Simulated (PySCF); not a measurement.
PySCF input:

```python
from pyscf import gto, scf, dft

mol = gto.M(
    atom='''
    N    -0.00000000   -0.00000000   -0.90472069
    P     0.00000000    0.00000000    0.55016401
    H    -0.00000000   -0.00000000   -1.91941528
    ''',
    basis='def2-tzvpd',
    charge=1,
    spin=0,
    verbose=4,
)

mf = dft.RKS(mol, xc='mn15').density_fit(auxbasis='def2-universal-jkfit')
mf.grids.level = 4
mf.conv_tol = 1e-9
mf.max_cycle = 100
mf.max_memory = 1500
mf.kernel()
if not mf.converged:
    mf = mf.newton()
    mf.kernel(mf.make_rdm1())
mf.analyze()
```

### Question
What final total energy does it print?

### Answer
-396.23736 Eh (MN15/def2-TZVPD).

It need not be the lowest isomer of its formula.
